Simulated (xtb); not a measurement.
CH₃AlF₂ (SMILES [CH3][Al]([F])[F]), singlet, from a rough starting geometry (GFN-xTB shapes and energies of metal compounds can be far from the true ones).

The xtb input:
```
$ xtb mol.xyz --gfn 2 --opt vtight --json

# file mol.xyz
7

Al     0.74001687     0.59203083     0.04945167
C     -0.70891124    -0.58240577    -0.04039764
H     -0.58518854    -1.44188005    -0.59841738
H     -1.62255983    -0.05112059    -0.41169601
H     -0.99201526    -0.94454400     0.93750422
F      0.76012327     2.18681523    -0.48235872
F      2.30014811     0.17978189     0.64895772
```

Question: Give the HOMO-LUMO gap at the level GFN2-xTB (xtb).

Answer: 4.76 eV

Question: Estimate the dipole moment that GFN2-xTB returns for this input.

Answer: 3.47 D

Question: What total energy at the end of the optimisation does GFN2-xTB give?

Answer: -14.3646 Eh
